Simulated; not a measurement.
Reactions of CH7Al2N (`[CH3][Al]([NH2])[AlH2]`).

Computed with an electronic-structure code on PBE0-D4/def2-TZVP structures; ΔE is electronic, products minus reactants. CCSD(T)/CBS adds triple-zeta CCSD(T) − MP2 to the extrapolated MP2 energy (def2 sets, frozen cores). This one scheme is used for every species. Functionals use def2-TZVPP. Elements past krypton have def2 core potentials. For Br, Ge, In outer-core shells are correlated without core-valence functions, which leaves a few kJ/mol of doubt a bond. Scalar relativity is left out up to krypton. One conformer a species, not always the lowest.

```
                                                                                   reaction  PBE-D4 (kJ/mol)  HF/CBS(def2) (kJ/mol)  MP2/CBS(def2) (kJ/mol)  CCSD(T)/CBS(def2) (kJ/mol)
                `[CH3][Al]([NH2])[AlH2]` + `N=CO` → `[CH3][Al]([NH2])[OH]` + `N=[CH][AlH2]`              -92                   -128                    -141                        -130
`[CH3][Al]([NH2])[AlH2]` + `CO[SiH2][SiH3]` → `[CH3][Al]([NH2])[SiH2][SiH3]` + `C[O][AlH2]`              -81                    -60                     -81                         -75
                             `[CH3][Al]([NH2])[AlH2]` + `CSS` → `CCSS` + `[NH2][AlH][AlH2]`               38                     34                      38                          37
    `[CH3][Al]([NH2])[AlH2]` + `F[SiH2][GeH3]` → `[CH3][Al]([NH2])[SiH2]F` + `[AlH2][GeH3]`              -13                    -11                     -13                         -12
       `[CH3][Al]([NH2])[AlH2]` + `C=CC(=N)F` → `[CH3][Al]([NH2])[C](=N)F` + `C=[CH][AlH2]`               -5                    -17                     -29                         -20
`[CH3][Al]([NH2])[AlH2]` + `[OH][In]([Cl])[Br]` → `C[O][In]([Cl])[Br]` + `[NH2][AlH][AlH2]`              102                     88                     113                         105
 `[CH3][Al]([NH2])[AlH2]` + `BN[SiH](C)C` → `[BH2][Al]([CH3])[NH2]` + `C[SiH](C)[NH][AlH2]`               85                     61                      64                          68
 `[CH3][Al]([NH2])[AlH2]` + `CC(C)(C)OC=O` → `[CH3][Al]([NH2])[CH]=O` + `CC(C)(C)[O][AlH2]`              -57                    -85                     -92                         -83
```

Largest T1 diagnostic: 0.014, for `N=CO`.

Wall times of runs on species here (5 to 17 atoms): PBE-D4/def2-TZVPP single point (24 runs), 0.85 to 8 s each on 2 to 4 threads, plus one NVIDIA H100 GPU for 3 of the runs; PBE0-D4/def2-TZVPP single point (24 runs), 0.85 to 11 s each on 2 to 4 threads, plus one NVIDIA H100 GPU for 3 of the runs; CCSD(T)/def2-TZVPP single point (24 runs), 3.8 s to 12 min each on 2 to 4 threads, plus one NVIDIA H100 GPU for 4 of the runs; PBE0-D4/def2-TZVP vibrational analysis (18 runs), 23 s to 3.4 min each on 2 to 4 threads, plus one NVIDIA H100 GPU for one of the runs. They ran on various AMD EPYC, Arm Neoverse and Intel Xeon processors (where recorded). Some hosts and some GPUs were shared, and the program was a development build.
